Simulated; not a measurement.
Ar XVII, 2 electrons, occupied as 1s1.75 2s0.25 (fractional occupations, a model configuration). Calculated with a radial shooting solver on a logarithmic mesh with Libxc functionals: scalar-relativistic Kohn-Sham, PBEsol, spin-polarised, spherical densities, finite nucleus; open shells are filled with parallel spins first; Fermi nuclear charge, rms radius 3.4274 fm.

Normalised radial functions P(r) = r R(r), r in bohr:

r         1s down   2p up    3s up
0.007423   0.9952  0.0134   0.1823
0.009213   1.1938  0.0201   0.2183
0.01143    1.4210  0.0302   0.2592
0.01419    1.6752  0.0452   0.3044
0.01761    1.9515  0.0672   0.3524
0.02186    2.2401  0.0994   0.4006
0.02713    2.5249  0.1456   0.4445
0.03367    2.7824  0.2110   0.4774
0.04179    2.9817  0.3017   0.4898
0.05186    3.0867  0.4244   0.4699
0.06437    3.0618  0.5849   0.4039
0.07989    2.8809  0.7858   0.2792
0.09915    2.5394  1.0232   0.0891
0.1231     2.0646  1.2817  -0.1595
0.1527     1.5190  1.5309  -0.4364
0.1895     0.9876  1.7239  -0.6809
0.2352     0.5509  1.8044  -0.8037
0.292      0.2540  1.7254  -0.7091
0.3624     0.0925  1.4735  -0.3428
0.4497     0.0251  1.0931   0.2443
0.5582     0.0047  0.6814   0.8659
0.6927     0.0006  0.3421   1.2603
0.8597     0.0000  0.1311   1.2527
1.067      0.0000  0.0360   0.9046
1.324      0.0000  0.0065   0.4688
1.644      0.0000  0.0007   0.1666
2.04       0.0000  0.0000   0.0378
2.532      0.0000  0.0000   0.0050

1s down: eigenvalue -4041.1 eV, 0 radial nodes, <r> = 0.0845 bohr, 90 % of the charge inside 0.151 bohr. 2p up (empty): eigenvalue -928.72 eV, 0 radial nodes, <r> = 0.298 bohr, 90 % of the charge inside 0.477 bohr. 3s up (empty): eigenvalue -413.20 eV, 2 radial nodes at r = 0.108, 0.414 bohr, <r> = 0.796 bohr, 90 % of the charge inside 1.15 bohr.

The run behind this took 0.08 s of wall time on one thread of Arm Neoverse N1. The host was shared with other jobs, which can slow a run.
